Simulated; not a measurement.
Pa+, 90 electrons, occupied as [Rn] 5f2 7s2.

All-electron calculation, scalar-relativistic Kohn-Sham, PBE, spin-polarised, spherical densities, point nucleus; open shells are filled with parallel spins first (spin-orbit coupling, left out, can overturn this in heavy ions). Program: a radial shooting solver on a logarithmic mesh with Libxc functionals.

Energy parts (eV):
| part | energy |
|---|---|
| total | -740305.75 |
| kinetic | 867863.78 |
| electron-nucleus | -1871028.61 |
| Hartree | 275443.84 |
| exchange-correlation | -12584.77 |

Orbitals (lengths in bohr, moments of r in powers of bohr; r(90%) holds 90 % of the orbital's charge):
orbital,occ.,eigenvalue (eV),r(90%),<r^2>,<1/r>,<r>
1s down,1,-113061.9,0.0256,0.0002694,120.7,0.01386
1s up,1,-113061.9,0.0256,0.0002694,120.7,0.01386
2s up,1,-21056.69,0.0909,0.004033,28.41,0.05821
2s down,1,-21056.69,0.0909,0.004033,28.41,0.05821
2p up,3,-17547.87,0.0885,0.003591,23.82,0.05413
2p down,3,-17547.87,0.0885,0.003591,23.82,0.05413
3s up,1,-5301.127,0.221,0.02584,10.48,0.1502
3s down,1,-5300.975,0.221,0.02584,10.48,0.1502
3p up,3,-4324.855,0.231,0.02763,9.181,0.1543
3p down,3,-4324.697,0.231,0.02763,9.181,0.1543
3d up,5,-3466.534,0.217,0.02299,8.530,0.1403
3d down,5,-3466.413,0.217,0.02299,8.530,0.1403
4s up,1,-1346.004,0.466,0.1197,4.565,0.3258
4s down,1,-1345.902,0.466,0.1197,4.565,0.3258
4p up,3,-1027.125,0.506,0.1395,4.023,0.3506
4p down,3,-1027.041,0.506,0.1395,4.022,0.3506
4d up,5,-702.2323,0.539,0.1526,3.633,0.3642
4d down,5,-702.1418,0.539,0.1526,3.633,0.3642
4f up,7,-356.1067,0.562,0.1539,3.287,0.3623
4f down,7,-355.9603,0.562,0.1538,3.287,0.3622
5s up,1,-302.0624,0.963,0.5199,2.045,0.6822
5s down,1,-301.5416,0.962,0.5190,2.047,0.6816
5p up,3,-204.4349,1.09,0.6627,1.764,0.7686
5p down,3,-203.7128,1.09,0.6610,1.767,0.7676
5d up,5,-100.7637,1.32,0.9357,1.455,0.9077
5d down,5,-99.8016,1.32,0.9326,1.458,0.9061
6s up,1,-53.4714,2.13,2.526,0.8738,1.505
6s down,1,-52.3281,2.14,2.542,0.8710,1.509
6p up,3,-29.9664,2.65,3.820,0.6993,1.844
6p down,3,-29.0449,2.68,3.875,0.6940,1.857
5f up,2,-9.9649,2.51,2.945,0.8723,1.539
7s up,1,-9.8395,5.35,15.59,0.3358,3.737
7s down,1,-9.6158,5.42,15.98,0.3311,3.784
5f down,0,-8.9187,2.59,3.098,0.8625,1.570

The highest occupied level is 7s down at -9.616 eV. Spin moment in Bohr magnetons: 2. The density falls to 0.001 e/bohr^3 at r = 5.03 bohr.

Run time: the run behind this took 0.5 s (wall time) on one thread (processor not recorded).
